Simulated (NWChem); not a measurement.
InH5O2; SMILES of its parts O.[OH][InH2]

```xyz
8

In     0.0651     0.4967     0.0003
H      0.2768     1.1673    -1.5828
H      0.4241     0.9905     1.6204
O     -1.4149    -1.0240     0.0688
H     -1.9483    -1.0699    -0.7469
O      1.0066    -1.6794    -0.0767
H     -0.0184    -1.8267    -0.0347
H      1.3400    -1.9708     0.7940
```
Atoms are numbered in this order, from 1.

Geometry: optimised at PBE-D3(BJ)/def2-SVP. def2 effective core potentials on In; no spin-orbit coupling.

### Question
List the 4 lowest vertical singlet excitations from LDA (Slater exchange, VWN5)/def2-SVP with def2 effective core potentials on In, TDA (NWChem).

### Answer
```
state  energy (eV)  oscillator strength  leading excitation (squared amplitude)
-----  -----------  -------------------  --------------------------------------
S1            5.00                0.002                      HOMO → LUMO (0.98)
S2            5.70                0.007                    HOMO−1 → LUMO (0.55)
S3            5.92                0.029                    HOMO → LUMO+1 (0.47)
S4            6.05                0.006                    HOMO−2 → LUMO (0.93)
```
